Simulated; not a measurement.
A set of 12 reactions (hydrogenolysis), with CCSD(T)/CBS values in kJ/mol:

```csv
reaction,ΔE
`CCCCC(O)CC` + H₂ → `CCC(C)O` + `CCC`,-60.7
`B[Si](C)(C)F` + H₂ → `B[SiH](C)C` + H–F,122.5
`BN[SiH2]C=C` + H₂ → `C=C[SiH3]` + `BN`,27.1
`CC=C=CN` + H₂ → `C=C=CN` + CH₄,-58.9
`C#[C][GeH]([CH3])[CH3]` + H₂ → `[CH3][GeH2][CH3]` + `C#C`,7.8
`C=C(C)CN` + H₂ → `C=CCN` + CH₄,-47.0
`C=C[O][AlH][OH]` + H₂ → `C=C[O][AlH2]` + H₂O,122.0
`O[SiH2]C[Si](O)(F)F` + H₂ → `O[SiH](F)F` + `C[SiH2]O`,8.9
`FC(Br)Br` + H₂ → `BrCBr` + H–F,-113.0
`CC(=S)CCl` + H₂ → `CC=S` + `CCl`,-40.4
`NC(=O)[SiH](F)Cl` + H₂ → `NC(=O)[SiH2]Cl` + H–F,113.3
`OB(Cl)CF` + H₂ → `FCBCl` + H₂O,104.2
```

Calculated with an electronic-structure code (gas phase, PBE0-D4/def2-TZVP geometries, no zero-point term in ΔE). CCSD(T)/CBS is the MP2 limit (def2-TZVPP, def2-QZVPP) plus CCSD(T) − MP2 in def2-TZVPP, frozen cores. This one scheme is used for every species. DFT in def2-TZVPP. B3LYP here is the variant with VWN-RPA as its local correlation; programs differ in this. For Br, Ge outer-core shells are correlated without core-valence functions, which leaves a few kJ/mol of doubt a bond. Scalar relativity is left out up to krypton. Each species was taken in one conformer, which may not be the lowest.

Question: Give the mean, mean absolute and largest difference (level minus CCSD(T)/CBS, kJ/mol) for: PBE-D4, r2SCAN-D4, B3LYP-D4, ωB97X-V, ωB97M-V, r2SCAN, B3LYP, HF/def2-TZVPP, CCSD/def2-TZVPP, CCSD(T)/def2-TZVPP, MP2/def2-QZVPP, HF/CBS(def2), MP2/CBS(def2), CCSD/CBS(def2). (Best estimate.)

Answer: the program gave:
```json
{"level": "PBE-D4", "mean": "1.6", "mean absolute": "5.7", "largest": "22.4"}
{"level": "r2SCAN-D4", "mean": "5.0", "mean absolute": "6.3", "largest": "22.5"}
{"level": "B3LYP-D4", "mean": "1.0", "mean absolute": "4.4", "largest": "15.2"}
{"level": "ωB97X-V", "mean": "0.5", "mean absolute": "3.6", "largest": "14.6"}
{"level": "ωB97M-V", "mean": "1.6", "mean absolute": "3.7", "largest": "13.1"}
{"level": "r2SCAN", "mean": "3.3", "mean absolute": "6.2", "largest": "22.1"}
{"level": "B3LYP", "mean": "-7.7", "mean absolute": "10.6", "largest": "-22.5"}
{"level": "HF/def2-TZVPP", "mean": "-16.2", "mean absolute": "16.7", "largest": "-33.4"}
{"level": "CCSD/def2-TZVPP", "mean": "-4.2", "mean absolute": "4.2", "largest": "-9.1"}
{"level": "CCSD(T)/def2-TZVPP", "mean": "-0.2", "mean absolute": "1.6", "largest": "3.2"}
{"level": "MP2/def2-QZVPP", "mean": "5.0", "mean absolute": "5.5", "largest": "9.8"}
{"level": "HF/CBS(def2)", "mean": "-16.0", "mean absolute": "17.2", "largest": "-34.1"}
{"level": "MP2/CBS(def2)", "mean": "5.0", "mean absolute": "5.7", "largest": "9.6"}
{"level": "CCSD/CBS(def2)", "mean": "-4.0", "mean absolute": "4.0", "largest": "-7.2"}
```

The largest T1 diagnostic in the set is 0.016, for `CC=S` (customary mark 0.02).

CCSD(T)/CBS is a level of theory with its own doubt, and the functionals carry their triple-zeta basis error, so these figures describe this set and don't rank the functionals.

Wall times of runs on species here (2 to 24 atoms): PBE-D4/def2-TZVPP single point (33 runs), 0.1 to 17 s each on 2 to 4 threads, plus one NVIDIA H100 GPU for 3 of the runs; B3LYP-D4/def2-TZVPP single point (33 runs), 0.1 to 12 s each on 2 to 4 threads, plus one NVIDIA H100 GPU for 3 of the runs; wB97X-V/def2-TZVPP single point (33 runs), 0.15 to 14 s each on 2 to 4 threads, plus one NVIDIA H100 GPU for 3 of the runs; CCSD(T)/def2-QZVPP single point (9 runs), 0.15 to 28 s each on 2 threads, plus one NVIDIA H100 GPU for 2 of the runs; MP2/def2-QZVPP single point (24 runs), 7 to 43 s each on 2 to 4 threads, plus one NVIDIA H100 GPU for 3 of the runs; PBE0-D4/def2-TZVP vibrational analysis (24 runs), 0.15 s to 5 min each on 2 to 4 threads. They ran on various AMD EPYC, Arm Neoverse and Intel Xeon processors (where recorded). Some hosts and some GPUs were shared, so the times are rough. The program was a development build.
